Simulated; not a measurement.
`OC[CH2][InH2]` + `CCC` → `C[CH](C)[InH2]` + `CCO`  (formal exchange of groups at the In–C bond)

Program: an electronic-structure code. Geometries: PBE0-D4/def2-TZVP. ΔE: electronic, gas phase. CCSD(T)/CBS adds triple-zeta CCSD(T) − MP2 to the extrapolated MP2 energy (def2 sets, frozen cores). DFT in def2-TZVPP. HSE06 is defined as in plane-wave codes. Elements past krypton have def2 core potentials. For In outer-core shells are correlated without core-valence functions, which leaves a few kJ/mol of doubt a bond. Each species was taken in one conformer, which may not be the lowest. Close contacts that the SMILES don't draw, and that count in the energies: In···O 2.48 Å in `OC[CH2][InH2]`.

| level | ΔE (kJ/mol) |
| --- | --- |
| BLYP | 32.2 |
| HSE06 | 35.6 |
| SCS-MP2/def2-TZVPP | 37.8 |
| MP2/CBS(def2) | 39.7 |

Question: What does CCSD(T)/CBS give? (Best estimate.)

Answer: Computed: +40.0 kJ/mol. The listed levels differ from it by -7.8, -4.4, -2.2, -0.3 kJ/mol.

Largest T1 diagnostic among the species: 0.013.

From BLYP to BHLYP (50 % exact exchange), in def2-TZVPP and without D4, ΔE moves by +5.2 kJ/mol. Leaving LDA and LC-ωPBE aside and taking each functional with its dispersion term where it has one, the values, not all of them listed here, spread over 10.6 kJ/mol, from revPBE-D4 to B97M-V. LDA lies +7.3 kJ/mol from PBE without D4.

CCSD(T)/CBS has its own doubt, a few kJ/mol and more with outer-core shells, so smaller differences from it don't rank the levels.

Wall-clock times of runs on species here (9 to 13 atoms): revPBE-D4/def2-TZVPP single point (4 runs), 1.8 to 4.9 s each; PBE0-D4/def2-TZVPP single point (4 runs), 2.2 to 7 s each; PBE0-D4/def2-TZVP relaxation (4 runs), 12 to 79 s each; PBE0-D4/def2-TZVP vibrational analysis (4 runs), 63 s to 10 min each. They ran on 2 to 4 threads of Arm Neoverse V2 (where recorded). Some hosts were shared, and the program was a development build.
